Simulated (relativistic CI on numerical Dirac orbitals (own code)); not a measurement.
**Rg⁸⁺: sensitivity of the levels to the model**

Base calculation: Dirac-Coulomb-Breit CI, KLI orbitals optimised for each configuration, model QED (radiative potential, 1s self-energy scaled to tabulated hydrogen-like ionisation energies up to Z = 110 and extrapolated), unscaled Slater integrals.

Configurations in the expansion (outside the closed core [Xe] 4f14 5d10 6s2): 5f14 6p6 6d3, 5f14 6p6 6d2 7s, 5f14 6p6 6d2 6f, 5f14 6p6 6d2 7p, 5f14 6p6 6d 7s 7p, 5f14 6p5 6d4, 5f14 6p6 6d 6f 7s, 5f14 6p6 6d2 6g, 5f14 6p6 6d2 7d, 5f14 6p6 6d2 8s, 5f14 6p6 6d2 8p, 5f14 6p6 6d2 5g, 5f14 6p5 6d3 6f, 5f13 6p6 6d4, 5f14 6p6 6d2 7f, 5f14 6p6 6d 5g 7p, 5f14 6p5 6d3 7s, 5f14 6p6 6d2 9s, 5f13 6p6 6d3 7s, 5f14 6p6 6d2 9p, 5f13 6p6 6d3 5g, 5f14 6p6 6d 5g 6f, 5f14 6p6 6d 6g 7p, 5f14 6p6 6d 7s2, 5f14 6p6 6f 7s2, 5f14 6p6 7s2 7p, 5f14 6p6 6g 7s2, 5f14 6p6 7s2 7d, 5f14 6p6 6d 6f2, 5f14 6p6 6f2 7s, 5f14 6p6 6f3, 5f14 6p6 6f2 7p, 5f14 6p6 6f2 6g, 5f14 6p6 6f2 7d, 5f14 6p6 6d 7p2, 5f14 6p6 7s 7p2, 5f14 6p6 6f 7p2, 5f14 6p6 7p3, 5f14 6p6 6g 7p2, 5f14 6p6 7p2 7d, 5f14 6p6 6d 5g 7s, 5f14 6p6 5g 7s2, 5f14 6p6 5g 6f 7s, 5f14 6p6 5g 7s 7p, 5f14 6p6 5g 6g 7s, 5f14 6p6 5g 7s 7d, 5f14 6p6 6d 6f 7p, 5f14 6p6 6f 7s 7p, 5f14 6p6 6f 6g 7p, 5f14 6p6 6f 7p 7d, 5f14 6p6 6d 5g2, 5f14 6p6 5g2 7s, 5f14 6p6 5g2 6f, 5f14 6p6 5g2 7p, 5f14 6p6 5g2 6g, 5f14 6p6 5g2 7d, 5f14 6p6 6d 6g 7s, 5f14 6p6 6f 6g 7s, 5f14 6p6 6g 7s 7p, 5f14 6p6 6g2 7s, 5f14 6p6 6g 7s 7d, 5f14 6p6 6d 6g2, 5f14 6p6 6f 6g2, 5f14 6p6 6g2 7p, 5f14 6p6 6g3, 5f14 6p6 6g2 7d. Double excitations out of closed p, d and f shells are left out; levels of such configurations are missing from the list, as are those of other unlisted configurations, and high levels can miss mixing partners. These lack a partner that the ground configuration has and come out too high: 5f14 6p6 6d2 8s, 5f14 6p6 6d2 8p, 5f14 6p6 6d2 5g, 5f14 6p5 6d3 6f, 5f14 6p6 6d2 7f.

Variants: (1) valence Slater integrals scaled by 0.9; (2) configuration mixing switched off; (3) only the first 3 configurations. Shifts of the energy above 5f14 6p6 6d3 4F_3/2, in cm⁻¹, for the lowest level and the first level of each name with at least 55 % of one term (blank where a level changes its place among those of its configuration and J or its character, or is not in the variant):

| Level | Base | Δ(1) | Δ(2) | Δ(3) |
| --- | --- | --- | --- | --- |
| 5f14 6p6 6d3 4F_3/2 | 0 | 0 | 0 | 0 |
| 5f14 6p6 6d3 4F_5/2 | 24273 | +576 | -701 | -353 |
| 5f14 6p6 6d3 4P_1/2 | 35535 | -542 | +811 | -199 |
| 5f14 6p6 6d3 4P_5/2 | 54443 | -1644 | +675 | +854 |
| 5f14 6p6 6d3 2H_11/2 | 71494 | -869 | +1320 | +1775 |
| 5f14 6p6 6d3 2F_7/2 | 80457 | -1822 | +2216 | +1060 |
| 5f14 6p6 6d2 7s 4F_3/2 | 117635 | -979 | -7263 | -6812 |
| 5f14 6p6 6d2 7s 4F_5/2 | 123641 | -1442 | -7053 | -5449 |
| 5f14 6p6 6d2 7s 4P_1/2 | 141128 | -2851 | -6182 | -5237 |
| 5f14 6p6 6d2 7s 4F_7/2 | 148153 | -711 | -6962 | -6347 |
| 5f14 6p6 6d2 7s 4P_3/2 | 159186 | -1902 | -6684 | -6071 |
| 5f14 6p6 6d2 7s 4F_9/2 | 161039 | -1537 | -6481 | -5629 |
| 5f14 6p6 6d2 7s 2G_7/2 | 170194 | -2896 | -5856 | -4136 |
| 5f14 6p6 6d2 7s 2P_1/2 | 176685 | -3855 | -6973 | -2686 |
| 5f14 6p6 6d2 7s 2G_9/2 | 188197 | -1880 | -6230 | -5265 |
| 5f14 6p6 6d2 7s 2F_7/2 | 198129 | -2449 | -5477 | -4165 |
| 5f14 6p6 6d2 7s 2P_3/2 | 205754 | -3398 | -6612 | -2541 |
| 5f14 6p6 6d2 7s 2S_1/2 | 222249 | -4850 | -3959 | -3166 |
| 5f14 6p6 6d2 7p 4G°_7/2 | 248234 | +55 | -2827 |  |
| 5f14 6p6 6d 7s2 2D_3/2 | 255541 | -1892 | -5302 |  |
| 5f14 6p6 6d 7s2 2D_5/2 | 288962 | -1811 | -4804 |  |
| 5f14 6p6 6d2 7p 2P°_1/2 | 318938 | -3171 | +3458 |  |

At this charge configurations can still be misplaced by up to about 7 % of their energy. Terms inside the open d or f shell come out 10 to 20 % too wide with unscaled integrals. Levels and lines within the n = 5 or 6 shells can be off by up to 10 % or somewhat more, and those that change n by about 2 %, since core polarisation is missing.

Ionisation energy from the two ground configurations alone: base 115.143 eV; valence Slater integrals scaled by 0.9 115.105 eV.

LS names give the leading component of a level, which can be under half, so a name can repeat, a term be missing and a line seem to break the LS rules.

Timing: 4 timed runs behind this needed 0.33 to 15 s of wall time each, on one thread of Intel Xeon 6975P-C (Granite Rapids). The hosts were shared, so the times are rough.
